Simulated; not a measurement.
The numbers below are computed, except where a source is named.
U, configuration [Rn] 5f3 6d1 7s2.

Code: a radial shooting solver on a logarithmic mesh with Libxc functionals. Model: scalar-relativistic Kohn-Sham, SOGGA, spin-polarised, spherical densities, finite nucleus; open shells are filled with parallel spins first (spin-orbit coupling, left out, can overturn this in heavy ions); Fermi nuclear charge, rms radius 5.8571 fm.

Energy parts (hartree):
| part | energy |
|---|---|
| total | -27953.9124 |
| kinetic | 32824.9689 |
| electron-nucleus | -70725.0677 |
| Hartree | 10410.3735 |
| exchange-correlation | -464.1872 |

Orbitals (lengths in bohr, moments of r in powers of bohr; r(max) is where P^2 peaks):
| orbital | occ. | eigenvalue (hartree) | <r^2> | r(max) |
|---|---|---|---|---|
| 1s up | 1 | -4258.578 | 0.0002621 | 0.008134 |
| 1s down | 1 | -4258.578 | 0.0002621 | 0.008134 |
| 2s up | 1 | -796.3622 | 0.003915 | 0.04833 |
| 2s down | 1 | -796.3616 | 0.003915 | 0.04833 |
| 2p up | 3 | -662.2418 | 0.003497 | 0.04127 |
| 2p down | 3 | -662.2413 | 0.003497 | 0.04127 |
| 3s up | 1 | -201.0734 | 0.02507 | 0.1368 |
| 3s down | 1 | -201.0641 | 0.02507 | 0.1368 |
| 3p up | 3 | -163.8165 | 0.02686 | 0.1395 |
| 3p down | 3 | -163.8068 | 0.02686 | 0.1395 |
| 3d up | 5 | -131.3439 | 0.02237 | 0.1140 |
| 3d down | 5 | -131.3362 | 0.02237 | 0.1140 |
| 4s up | 1 | -51.21701 | 0.1158 | 0.3046 |
| 4s down | 1 | -51.21026 | 0.1158 | 0.3046 |
| 4p up | 3 | -39.03679 | 0.1351 | 0.3254 |
| 4p down | 3 | -39.03091 | 0.1351 | 0.3255 |
| 4d up | 5 | -26.73522 | 0.1475 | 0.3285 |
| 4d down | 5 | -26.72879 | 0.1475 | 0.3286 |
| 4f up | 7 | -13.69387 | 0.1473 | 0.2854 |
| 4f down | 7 | -13.68423 | 0.1472 | 0.2854 |
| 5s up | 1 | -11.38626 | 0.4982 | 0.6335 |
| 5s down | 1 | -11.35336 | 0.4969 | 0.6331 |
| 5p up | 3 | -7.62283 | 0.6343 | 0.7040 |
| 5p down | 3 | -7.57928 | 0.6321 | 0.7032 |
| 5d up | 5 | -3.65240 | 0.8880 | 0.7972 |
| 5d down | 5 | -3.59678 | 0.8841 | 0.7957 |
| 5f up | 3 | -0.14460 | 2.791 | 1.063 |
| 5f down | 0 | -0.08124 | 3.011 | 1.060 |
| 6s up | 1 | -1.77901 | 2.416 | 1.349 |
| 6s down | 1 | -1.71203 | 2.427 | 1.350 |
| 6p up | 3 | -0.87478 | 3.713 | 1.612 |
| 6p down | 3 | -0.81519 | 3.763 | 1.616 |
| 6d up | 1 | -0.09731 | 12.10 | 2.385 |
| 6d down | 0 | -0.06159 | 14.75 | 2.454 |
| 7s up | 1 | -0.16278 | 17.98 | 3.445 |
| 7s down | 1 | -0.13796 | 19.71 | 3.562 |

The highest occupied level is 6d up at -2.648 eV. Spin moment in Bohr magnetons: 4. For comparison, the ionisation energy in NIST's Atomic Spectra Database is 6.194 eV (measured). In exact Kohn-Sham theory the highest level is minus the ionisation energy, but local and semilocal functionals leave it too shallow, through self-interaction and a potential that decays too fast; potentials with the right tail come closer.

Timing: the run behind this took 0.47 s of wall time on one thread (processor not recorded).
